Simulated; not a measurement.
Geometry optimisation, RKS LDA/6-31G* in the program.

Input file:

```yaml
crystal:
  periodic: [false, false, false]
  atoms:
    - { symbol: C, position_ang: [-0.9214, -0.811, 0.7125] }
    - { symbol: "N", position_ang: [-0.1, 0.0457, -0.1419] }
    - { symbol: Al, position_ang: [1.4562, 0.8346, 0.6005] }
    - { symbol: C, position_ang: [-0.2282, 0.1577, -1.5595] }
    - { symbol: O, position_ang: [-1.2735, -0.4399, -2.125] }
    - { symbol: H, position_ang: [-0.8809, -0.4506, 1.7653] }
    - { symbol: H, position_ang: [-0.6642, -1.8336, 0.604] }
    - { symbol: H, position_ang: [-1.9916, -0.6155, 0.3917] }
    - { symbol: H, position_ang: [1.8003, 0.6819, 2.2144] }
    - { symbol: H, position_ang: [2.4984, 1.651, -0.294] }
    - { symbol: H, position_ang: [0.3702, 0.7227, -2.1473] }
basis:
  gaussian: { orbitals: "6-31G*" }
hamiltonian:
  xc: lda
relax:
  f_tol: 0.015
  max_steps: 40
```

Launched with:

```bash
$ dft run input.yaml --threads 1 --pin off --max-ram 2048MiB --backend cpu --events-out ev --progress --plain --runs-dir out
```

Question: Where does it end, and by what steps?

Answer: The forces met the threshold. After 8 steps the energy has fallen by 1.146 eV; H7 moved furthest, 0.40 Å. The start is strongly strained (largest force component 9 eV/Å).

```
step  energy less start (eV)  largest force component (eV/Å)  accepted
   0                  0.0000                           8.859       yes
   1                 -0.8611                           4.039       yes
   2                 -1.1077                           0.858       yes
   3                 -1.1332                           0.399       yes
   4                 -1.1409                           0.224       yes
   5                 -1.1452                           0.048       yes
   6                 -1.1460                           0.019       yes
   7                 -1.1463                           0.037       yes
   8                 -1.1464                           0.013       yes
```

```xyz
11
Properties=species:S:1:pos:R:3
C -0.926 -0.755 0.666
N 0.024 0.023 -0.108
Al 1.449 0.899 0.598
C -0.239 0.054 -1.456
O -1.181 -0.514 -1.981
H -0.652 -0.724 1.735
H -0.942 -1.805 0.319
H -1.950 -0.359 0.535
H 1.607 0.766 2.180
H 2.368 1.694 -0.434
H 0.507 0.663 -2.033
```

Whether the end is a true minimum wasn't checked by a vibrational analysis.

Run time: 28 s on 1 thread of Arm Neoverse V1, on a shared host, peak memory 0.14 GiB.
